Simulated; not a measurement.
Consider the formal exchange of groups at the Si–C bond: `OC([SiH3])S` + `N=C(S)[TeH]` → `N=C([SiH3])[TeH]` + `OC(S)S`.

Calculated with an electronic-structure code (gas phase, PBE0-D4/def2-TZVP geometries, no zero-point term in ΔE). CCSD(T)/CBS adds triple-zeta CCSD(T) − MP2 to the extrapolated MP2 energy (def2 sets, frozen cores). DFT in def2-TZVPP. def2 core potentials past Kr. For Te outer-core shells are correlated without core-valence functions, which leaves a few kJ/mol of doubt a bond. One conformer a species, not always the lowest.

```json
{"level": "r2SCAN", "ΔE (eV)": "0.00"}
{"level": "HF/CBS(def2)", "ΔE (eV)": "-0.05"}
```

**Question.** What does CCSD(T)/CBS give? (Best estimate.)

**Answer.** Computed: -0.04 eV. The listed levels differ from it by 0.04, -0.01 eV.

Largest T1 diagnostic among the species: 0.013.

CCSD(T)/CBS has its own doubt, a few kJ/mol and more with outer-core shells, so smaller differences from it don't rank the levels.

Wall-clock times of runs on species here (7 to 10 atoms): PBE0-D4/def2-TZVPP single point (4 runs), 2.8 to 4.3 s each; CCSD(T)/def2-TZVPP single point (4 runs), 64 s to 2.1 min each. They ran on 2 to 4 threads of Arm Neoverse V1 or Arm Neoverse V2. The hosts were shared, and the program was a development build.
